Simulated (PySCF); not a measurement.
# The third ionisation energy along group 16

All values are computed (PySCF 2.14, energy differences of UHF-based or UKS calculations, no spin-orbit coupling). Values in eV. The last column holds reference values (NIST; (s) semi-empirical, (t) theoretical, else measured). Unmarked ones compare directly (S terms, centres of terms, or small fine structure); those marked * lie between the lowest fine-structure levels and include a spin-orbit shift.

```json
{"element": "O (def2-TZVP, non-relativistic)", "configurations": "[He] 2s2 2p2 → [He] 2s2 2p1", "UHF": "54.607", "MP2 (valence)": "54.971", "SCS-MP2 (valence)": "54.832", "CCSD (valence)": "54.753", "CCSD(T) (valence)": "54.763", "PBE": "55.269", "reference": "54.936 (s) *"}
{"element": "S (def2-TZVP, non-relativistic)", "configurations": "[Ne] 3s2 3p2 → [Ne] 3s2 3p1", "UHF": "34.153", "MP2 (valence)": "34.609", "SCS-MP2 (valence)": "34.516", "CCSD (valence)": "34.656", "CCSD(T) (valence)": "34.687", "PBE": "34.839", "reference": "34.86 ± 0.04 (s) *"}
{"element": "Po (def2-TZVP with the def2 core potential (60 electrons), ECP)", "configurations": "[Xe] 4f14 5d10 6s2 6p2 → [Xe] 4f14 5d10 6s2 6p1", "UHF": "25.603", "MP2 (valence)": "25.879", "SCS-MP2 (valence)": "25.821", "CCSD (valence)": "25.917", "CCSD(T) (valence)": "25.930", "PBE": "26.119", "reference": "27.3 ± 0.7 (s) *"}
```

For Po a determinant mixes LS terms or the coupling is close to jj, so these rows are model values.

"Valence" correlates the outer s and p shells and, in groups 3 to 12 and the f block, the outer d or f shell, open or full, or the next shell where the ion has no valence electron left; the wider scheme adds the next inner shell.
